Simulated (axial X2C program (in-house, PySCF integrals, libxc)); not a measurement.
## Spin–orbit effects down a group: molecules with N (ions), PBE0

All values come from calculations with an axial X2C code built on PySCF integrals, spin-free (one-electron X2C) or two-component (2c: spin–orbit coupling with atomic mean-field Coulomb and Gaunt terms, which also bring small scalar terms), in Dyall basis sets with cores contracted in-house; open shells are unrestricted.

Basis sets: Fr dyall-cv3z, Li dyall-cv3z, N dyall-av3z, Na dyall-cv3z, Rb dyall-cv3z.

| molecule | spin-free state | Re (Å) | ωe (cm⁻¹) | De (eV) | 2c state | Re 2c (Å) | ωe 2c (cm⁻¹) | De 2c (eV) |
| --- | --- | --- | --- | --- | --- | --- | --- | --- |
| LiN⁺ | M_S = 3/2, Λ = 0 | 2.221 | 270.7 | 0.24 | Ω = 3/2 | 2.221 | 270.7 | 0.24 |
| NaN⁺ | ? | ? | ? | ? | ? | ? | ? | ? |
| RbN⁺ | M_S = 3/2, Λ = 0 | 3.307 | 74.2 | 0.06 | Ω = 3/2 | 3.308 | 74.2 | 0.06 |
| FrN⁺ | M_S = 3/2, Λ = 0 | 3.604 | 59.5 | 0.05 | Ω = 3/2 | 3.593 | 60.1 | 0.05 |

Problem. Estimate the 2c Re and ωe of NaN⁺ as the mean of its neighbours in the table.

Solution. Re ≈ 2.764 Å, ωe ≈ 172.4 cm⁻¹. The PBE0 runs give the row below, so the estimate misses by 0.114 Å and 30.1 cm⁻¹.

| molecule | spin-free state | Re (Å) | ωe (cm⁻¹) | De (eV) | 2c state | Re 2c (Å) | ωe 2c (cm⁻¹) | De 2c (eV) |
| --- | --- | --- | --- | --- | --- | --- | --- | --- |
| NaN⁺ | M_S = 3/2, Λ = 0 | 2.651 | 142.3 | 0.13 | Ω = 3/2 | 2.651 | 142.3 | 0.13 |

Fragments in 2c: N + Li+, Na+ + N, Rb+ + N, Fr+ + N. Each entry is the lowest single determinant of a limited PBE0 search at one distance. De goes to single-determinant-based atoms at the same level (for ions the charge split of lowest energy) and is withheld (n/a) where an atom does not fit its ground term or J level. Main or longest-lived isotopes. One determinant is a doubtful description, or other states lie close, for LiN⁺, NaN⁺, RbN⁺, FrN⁺; these need not be ground states, and all values refer to the states named. With several unpaired electrons the Ω given is that of one determinant, not necessarily of the lowest component.

Timing: 8 timed runs behind this (inputs of 2 atoms) needed 1.2 to 11 s of wall time each (median 2.2 s), on one thread of Arm Neoverse V1 or Arm Neoverse V2. The hosts were shared, so the times are rough.
